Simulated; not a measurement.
Reactions of AlH₇Si₂ (`[AlH2][SiH2][SiH3]`).

Program: an electronic-structure code. Geometries: PBE0-D4/def2-TZVP. ΔE: electronic, gas phase. CBS: MP2 limit from def2 TZ/QZ plus the TZ coupled-cluster correction, frozen cores. This one scheme is used for every species, atoms too. DFT in def2-TZVPP. No spin–orbit coupling; open shells (•) take unrestricted orbitals. Spin–orbit coupling would lower the free atoms: a little for Al, Si. For Ge outer-core shells are correlated without core-valence functions, so the limit isn't a true one: a few kJ/mol of doubt a bond, and 10 to 20 or more in all where bonds break to atoms. Scalar relativity is left out up to krypton. Each species was taken in one conformer, which may not be the lowest. Close contacts that the SMILES don't draw, and that count in the energies: H···Al 2.01 Å in `[AlH2][SiH2][SiH2][SiH3]`.

```
                                                                                    reaction  r2SCAN-D4 (eV)  ωB97M-V (eV)  CCSD(T)/CBS(def2) (eV)
                     `[AlH2][SiH2][SiH3]` + `CBOC(=O)O` → `CB[SiH2][SiH2][AlH2]` + `O=C(O)O`            1.25          1.32                    1.30
                         `[AlH2][SiH2][SiH3]` + `N[SiH3]` → `[SiH3]N[SiH3]` + `[AlH2][SiH3]`           -0.36         -0.47                   -0.44
                  `[AlH2][SiH2][SiH3]` + `[OH][Ge][F]` → `[F][Ge][O][SiH3]` + `[AlH2][SiH3]`           -0.78         -0.89                   -0.87
        `[AlH2][SiH2][SiH3]` + `N[SiH2]O[SiH3]` → `[AlH2][NH][SiH2]O[SiH3]` + `[SiH3][SiH3]`           -0.96         -1.04                   -1.00
                                            `[AlH2][SiH2][SiH3]` → `[AlH2][SiH3]` + `[SiH2]`            2.83          2.48                    2.57
           `[AlH2][SiH2][SiH3]` + `CB[SiH2][AlH2]` → `[AlH2][SiH2]BC[SiH3]` + `[AlH2][SiH3]`            0.02         -0.08                   -0.04
                      `[AlH2][SiH2][SiH3]` + `C=COC=C` → `C=CO[SiH2][SiH3]` + `C=[CH][AlH2]`           -1.15         -1.32                   -1.31
`[AlH2][SiH2][SiH3]` + `[OH][Al]([OH])[SiH3]` → `[AlH2][SiH2][SiH2][SiH3]` + `[OH][AlH][OH]`           -0.16         -0.15                   -0.11
                                                   `[AlH2][SiH2][SiH3]` → Al• + 7 H• + 2 Si•           27.72         27.65                   27.79
                         `[AlH2][SiH2][SiH3]` + `O[SiH3]` → `[SiH3]O[SiH2][SiH3]` + `[AlH3]`           -0.76         -0.89                   -0.83
```

Largest T1 diagnostic: 0.018, for Al•.

Wall-clock times of runs on species here (3 to 15 atoms): PBE0-D4/def2-TZVPP single point (24 runs), 0.25 to 6 s each on 2 to 4 threads; r2SCAN-D4/def2-TZVPP single point (24 runs), 0.55 to 8.5 s each on 2 to 4 threads; B97M-V/def2-TZVPP single point (22 runs), 0.65 to 17 s each on 2 to 4 threads; PBE0-D4/def2-TZVP relaxation (24 runs), 1.1 s to 3.1 min each on 2 to 4 threads; CCSD(T)/def2-TZVPP single point (24 runs), 0.35 s to 20 min each on 2 to 4 threads, plus one NVIDIA H100 GPU for one of the runs; PBE0-D4/def2-TZVP vibrational analysis (22 runs), 0.9 s to 5.3 min each on 2 to 4 threads. They ran on various Arm Neoverse and Intel Xeon processors (where recorded). Some hosts and some GPUs were shared, so the times are rough. The program was a development build.
